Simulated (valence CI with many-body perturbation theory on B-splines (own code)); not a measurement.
## Rf²³⁺: E2, M1 decay

Computed by relativistic CI+MBPT: three valence electrons over a frozen Dirac-Fock core [Xe] 4f14 5d10, a basis of 8 s, 8 p, 9 d, 9 f, 6 g, 3 h, 2 i functions for each j, with the one-electron correlation potential Σ1, the two-electron term Σ2, the three-electron term Σ3, Breit, model QED; selected CI, second order for the rest (own B-spline code, finite nucleus).

No measured spectrum was set against this ion. As an estimate, terms of the open shell hold to a few per cent of their energy, and close levels can change places; configurations with another count of f electrons can be misplaced by thousands of cm⁻¹. Core correlation moves these levels by up to 13000 cm⁻¹, and in measured spectra 5 to 20 % of such shifts remained as error; rates that hang on mixing are uncertain with them. The start configuration was taken from a lighter ion of the sequence.

Lines 1 to 33 of 33 in falling wavelength, among levels below 278990 cm⁻¹, chosen from the decays that carry over 1 % of a level's rate. Wavelengths and rates use the calculated energies, so an error of 2000 cm⁻¹ moves a line at 947.5 nm by 19 % and its rate by three times that or more. Electric multipoles are in the length gauge, E1 and E2 with the static RPA response of the core. Weak lines are less certain than strong ones. Lines between different terms over intervals too small for the method are left out, as are lines whose strength nearly cancels. The highest levels of a list are the least certain.

Levels are named by their leading jj configuration (3d3/2^4 stands for four electrons in 3d with j = 3/2), which in mixed levels can hold well under half, so a name can repeat and another be missing. Letters in brackets count levels of one name in rising energy.

```
λ vac (nm)                        Upper                        Lower  Type   A (s⁻¹)  Branch %
     947.5  (5f5/2 5f7/2 6s) J=11/2 [b]      (5f5/2 5f7/2 6s) J=13/2    M1  6.34e+00       6.0
     527.6  (5f5/2 5f7/2 6s) J=11/2 [b]   (5f5/2 5f7/2 6s) J=9/2 [b]    M1  2.40e+01      22.6
     525.9       (5f5/2 5f7/2 6s) J=1/2   (5f5/2 5f7/2 6s) J=3/2 [a]    M1  5.60e+01      12.0
     521.8          (5f7/2^2 6s) J=13/2  (5f5/2 5f7/2 6s) J=11/2 [b]    M1  2.34e+01       2.2
     486.2      (5f5/2 5f7/2 6s) J=13/2  (5f5/2 5f7/2 6s) J=11/2 [a]    M1  1.85e+02     100.0
     436.3       (5f5/2 5f7/2^2) J=17/2       (5f5/2 5f7/2^2) J=15/2    M1  7.70e+01      15.2
     379.3          (5f7/2^2 6s) J=11/2  (5f5/2 5f7/2 6s) J=11/2 [b]    M1  1.26e+02       8.6
     374.4       (5f5/2 5f7/2^2) J=15/2       (5f5/2^2 5f7/2) J=15/2    M1  3.11e+02       5.3
     361.7  (5f5/2 5f7/2 6s) J=11/2 [b]   (5f5/2 5f7/2 6s) J=9/2 [a]    M1  4.76e+01      44.9
     336.5          (5f7/2^2 6s) J=13/2      (5f5/2 5f7/2 6s) J=13/2    M1  1.66e+02      16.0
     327.1  (5f5/2 5f7/2 6s) J=11/2 [a]           (5f5/2^2 6s) J=9/2    M1  8.40e+02     100.0
     316.4   (5f5/2^2 5f7/2) J=11/2 [a]              (5f5/2^3) J=9/2    M1  1.03e+03       2.2
     316.2           (5f5/2^2 6s) J=1/2           (5f5/2^2 6s) J=5/2    E2  3.30e-01       8.1
     283.7       (5f5/2 5f7/2 6s) J=1/2           (5f5/2^2 6s) J=1/2    M1  2.90e+02      62.0
     265.7           (5f5/2^2 6s) J=1/2           (5f5/2^2 6s) J=3/2    M1  3.08e+00      75.4
     265.7           (5f5/2^2 6s) J=1/2           (5f5/2^2 6s) J=3/2    E2  6.72e-01      16.5
     260.8       (5f5/2 5f7/2^2) J=15/2       (5f5/2^2 5f7/2) J=13/2    M1  5.12e+02       8.8
     259.1           (5f7/2 6s^2) J=7/2           (5f5/2 6s^2) J=5/2    M1  6.66e+02     100.0
     239.2   (5f5/2 5f7/2 6s) J=9/2 [a]           (5f5/2^2 6s) J=7/2    M1  6.91e+02       1.4
     220.7          (5f7/2^2 6s) J=11/2   (5f5/2 5f7/2 6s) J=9/2 [b]    M1  4.80e+02      32.9
     201.5       (5f5/2 5f7/2^2) J=17/2       (5f5/2^2 5f7/2) J=15/2    M1  4.31e+02      84.8
     198.9          (5f7/2^2 6s) J=13/2  (5f5/2 5f7/2 6s) J=11/2 [a]    M1  8.52e+02      81.8
     198.0   (5f5/2 5f7/2 6s) J=9/2 [b]           (5f5/2^2 6s) J=7/2    M1  4.63e+02       1.0
     185.1          (5f7/2^2 6s) J=11/2   (5f5/2 5f7/2 6s) J=9/2 [a]    M1  7.50e+02      51.3
     173.9          (5f7/2^2 6s) J=11/2  (5f5/2 5f7/2 6s) J=11/2 [a]    M1  6.82e+01       4.7
     162.1  (5f5/2 5f7/2 6s) J=11/2 [b]           (5f5/2^2 6s) J=9/2    M1  2.77e+01      26.1
     154.4           (5f7/2^2 6s) J=1/2       (5f5/2 5f7/2 6s) J=1/2    M1  1.11e+03      27.2
     137.2       (5f5/2 5f7/2 6s) J=1/2           (5f5/2^2 6s) J=3/2    M1  1.19e+02      25.5
     134.1           (5f7/2^2 6s) J=1/2   (5f5/2 5f7/2 6s) J=3/2 [b]    M1  1.58e+03      38.8
     119.3           (5f7/2^2 6s) J=1/2   (5f5/2 5f7/2 6s) J=3/2 [a]    M1  1.20e+03      29.3
     113.6          (5f7/2^2 6s) J=11/2           (5f5/2^2 6s) J=9/2    M1  2.97e+01       2.0
     99.97           (5f7/2^2 6s) J=1/2           (5f5/2^2 6s) J=1/2    M1  8.99e+01       2.2
     42.97           (6s^2 6p1/2) J=1/2           (5f5/2 6s^2) J=5/2    E2  1.34e+04       1.3
```

Time and hardware: the run behind this took 4 min of wall time on one thread of Intel Xeon Platinum 8259CL (Skylake/Cascade Lake). The host was shared with other jobs, which can slow a run.
